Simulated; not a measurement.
Pd+, configuration [Kr] 4d7 5p2 (not the ground configuration). Method: Dirac Kohn-Sham, LDA (Slater exchange, Perdew-Wang correlation), spin-unpolarised, spherical densities, finite nucleus; open shells fill j = l - 1/2 first; Fermi nuclear charge, rms radius 4.5318 fm; computed with a radial shooting solver on a logarithmic mesh with Libxc functionals.

Normalised radial functions P(r) = r R(r) (large component), r in bohr:

```
   r/bohr * 4p1/2 (the largest magnitude, 1.08, reaches the edge; | marks zero)
 0.005404                             *
 0.008391                             |*
  0.01303                             | *
  0.02007                             |  *
  0.03116                             |     *
  0.04838                             |        *
  0.07453                             |         *
   0.1157                             |    *
   0.1797                     *       |
   0.2768             *               |
   0.4297                           * |
   0.6673                             |                     *
    1.028                             |                          *
    1.596                             |           *
    2.478                             | *
    3.817                             *
    5.926                             *
    9.202                             *
```

4p1/2: eigenvalue -76.580 eV, 2 radial nodes at r = 0.140, 0.449 bohr, <r> = 1.00 bohr, 90 % of the charge inside 1.48 bohr.

Cost: the calculation behind this needed 0.15 s (wall time) on one thread (processor not recorded).
